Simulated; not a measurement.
`C[Se][SiH2][Se]C`. Total charge 0; spin multiplicity 1. The structure was optimised at the PBE0-D4/def2-TZVP level. It is one conformer, not always the lowest.

```xyz
13

C    -0.984   -1.827   -1.605
Se    0.449   -1.608   -0.287
Si    0.912    0.577   -0.710
Se    1.765    1.543    1.146
C     0.207    1.279    2.301
H    -0.575   -1.844   -2.612
H    -1.458   -2.782   -1.386
H    -1.712   -1.025   -1.501
H     1.943    0.775   -1.761
H    -0.366    1.203   -1.149
H     0.522    1.549    3.308
H    -0.607    1.926    1.982
H    -0.098    0.235    2.274
```

**Question.** What is the dipole moment at PBE/def2-TZVPP? (Estimate.)

**Answer.** Computed: 2.01 D, with components (-1.98, -0.14, -0.26) D in this frame, pointing from negative to positive charge.

**Question.** And with r2SCAN, B3LYP, ωB97M-V? (An estimate is asked.)

**Answer.** Computed: r2SCAN 2.17 D, B3LYP 2.04 D, ωB97M-V 2.07 D.

**Question.** Give the Mulliken charges with PBE, B3LYP, r2SCAN in def2-TZVPP. (An estimate is asked.)

**Answer.** Computed: 
| atom | PBE | B3LYP | r2SCAN |
| --- | --- | --- | --- |
| C1 | -0.36 | -0.37 | -0.24 |
| Se2 | -0.09 | -0.10 | -0.13 |
| Si3 | 0.17 | 0.24 | 0.25 |
| Se4 | -0.08 | -0.09 | -0.11 |
| C5 | -0.35 | -0.37 | -0.25 |
| H6 | 0.14 | 0.14 | 0.10 |
| H7 | 0.13 | 0.13 | 0.10 |
| H8 | 0.13 | 0.13 | 0.10 |
| H9 | -0.05 | -0.06 | -0.07 |
| H10 | -0.06 | -0.07 | -0.07 |
| H11 | 0.13 | 0.13 | 0.10 |
| H12 | 0.14 | 0.14 | 0.10 |
| H13 | 0.14 | 0.14 | 0.11 |

B3LYP here is the variant with VWN-RPA as its local correlation; programs differ in this.

Wall-clock times of runs on this molecule (13 atoms): PBE0-D4/def2-TZVPP single point, 3.9 s; wB97M-V/def2-TZVPP single point, 6 s; PBE0-D4/def2-TZVP relaxation, 50 s. They ran on one NVIDIA H100 GPU, with 2 threads of AMD EPYC 7R13. The hosts and some GPUs were shared, and the program was a development build.
